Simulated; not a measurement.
Values are calculated unless marked as measured or tabulated.
No XL, 63 electrons, occupied as [Kr] 4d10 4f14 5s2 5p1. Level of theory: scalar-relativistic Kohn-Sham, LB94 model potential, spin-polarised, spherical densities, finite nucleus; open shells are filled with parallel spins first (spin-orbit coupling, left out, can overturn this in heavy ions); Fermi nuclear charge, rms radius 5.9 fm (estimated from 0.836 A^(1/3) + 0.57 fm) (a radial shooting solver on a logarithmic mesh with Libxc functionals).

Normalised radial functions P(r) = r R(r), r in bohr:

```
   r/bohr * 4d up, o 5p up, + 5d down (the largest magnitude, 2.07, reaches the edge; | marks zero, & curves that meet)
0.0009424                             &
  0.00108                             &
 0.001227                             &
 0.001395                             &
 0.001598                             &
 0.001816                             &
 0.002064                             &
 0.002346                             &o
 0.002688                             &o
 0.003055                             &o
 0.003472                             &o
 0.003977                             &o
 0.004521                             &o
 0.005138                             & o
 0.005839                             & o
  0.00669                             & o
 0.007604                             &  o
 0.008642                             &  o
 0.009901                             &   o
  0.01125                             +*  o
  0.01279                             |&   o
  0.01454                             |&    o
  0.01665                             |+*   o
  0.01893                             |+*    o
  0.02151                             | +*   o
  0.02465                             | + *  o
  0.02801                             |  + * o
  0.03184                             |   + *o
  0.03618                             |    +o *
  0.04146                             |   o +   *
  0.04712                             | o    +    *
  0.05355                            o|       +     *
  0.06135                         o   |        +     *
  0.06973                       o     |         +     *
  0.07925                    o        |         +      *
  0.09007                   o         |        +      *
   0.1032                    o        |      +     *
   0.1173                      o      |   +    *
   0.1333                         o   +  *
   0.1527                         &   | o
   0.1736                  * +        |      o
   0.1973           *     +           |          o
   0.2242      *         +            |             o
   0.2569   *             +           |            o
    0.292  *                 +        |       o
   0.3318    *                     +  |o
   0.3802        *            o       |    +
   0.4321             &               |           +
   0.4911        o         *          |                 +
   0.5582       o              *      |                    +
   0.6395         o               *   |                   +
   0.7268              o            * |                +
    0.826                   o        *|           +
   0.9464                        o    *      +
    1.076                           o *   +
    1.222                            o* +
    1.389                             &+
    1.592                             &
    1.809                             &
```

4d up: eigenvalue -2367.7 eV, 1 radial node at r = 0.143 bohr, <r> = 0.299 bohr, 90 % of the charge inside 0.439 bohr. 5p up: eigenvalue -1471.4 eV, 3 radial nodes at r = 0.0517, 0.147, 0.337 bohr, <r> = 0.548 bohr, 90 % of the charge inside 0.766 bohr. 5d down (empty): eigenvalue -1282.8 eV, 2 radial nodes at r = 0.134, 0.348 bohr, <r> = 0.581 bohr, 90 % of the charge inside 0.819 bohr.

The run behind this took 0.35 s on one thread (processor not recorded).
